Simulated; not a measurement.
The gradient vanishes at this geometry of [GeF4]+.

```xyz
5

Ge     0.1576    -0.2977     0.0000
F     -0.5395    -0.7406     1.4361
F     -0.5395    -0.7406    -1.4361
F      1.7322     0.2087     0.0000
F     -0.8109     1.5702     0.0000
```
Charge +1, spin multiplicity 2.

Q: A frequency calculation with PBE0-D3(BJ)/def2-TZVP, unrestricted follows. What does it show?

A: First-order saddle, 138i cm⁻¹. Vibrational wavenumbers (cm⁻¹): 138i, 118, 215, 218, 229, 256, 772, 880, 888. The lowest imaginary mode moves mainly F5, F2, F3. Stepping along it and relaxing lowers the energy by 4.29 kcal/mol: the bonds are kept, in a shape that is four-coordinate with largest angles of 122° and 114° (that point against this one: F–Ge 1.65/1.78 against 1.65/1.66/2.10 Å; sorted bond angles differing by up to 23°, perhaps another electronic state), and the point group is then C2v (minimum). The finite-difference Hessian keeps the D3 coordination weights fixed. At the final point <S²> = 0.76.
